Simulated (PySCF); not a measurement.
# Radon: a sound run and one with changed settings

Sound run: Rn [Rn], Rn⁺ [Xe] 4f14 5d10 6s2 6p5. All numbers are calculated (PySCF 2.14, scalar relativity through the core potential, in cc-pVTZ-PP with ECP60MDF). In the sound run the correlated levels freeze 5s2 5p6 5d10 outside the core potential. The sound run starts from symmetry-adapted Hartree-Fock orbitals and uses a fine grid where one is needed.

Changed run: all electrons correlated in a basis built for the valence shell.

| species | method | sound run (hartree) | changed run (hartree) | converged |
| --- | --- | --- | --- | --- |
| Rn | MP2 | -287.66901 | -287.78742 | yes |
| Rn⁺ | MP2 | -287.24371 | -287.35712 | yes |

Ionisation energy of Rn:

```
 method  sound run (eV)  changed run (eV)
    UHF          10.844            10.844
    MP2          11.573            11.709
SCS-MP2          11.515            11.605
```

A valence basis has no tight correlating functions, so it recovers only part of the core correlation, and not evenly between atom and ion.

For comparison, NIST gives 10.748 eV between the lowest levels.

Run times: 12 of the runs behind this (PySCF) took 0.02 to 1.6 s of wall time each (median 0.15 s), on one thread of Arm Neoverse V1. The hosts were shared with other jobs. Work shared with other runs, such as the integrals, isn't counted.
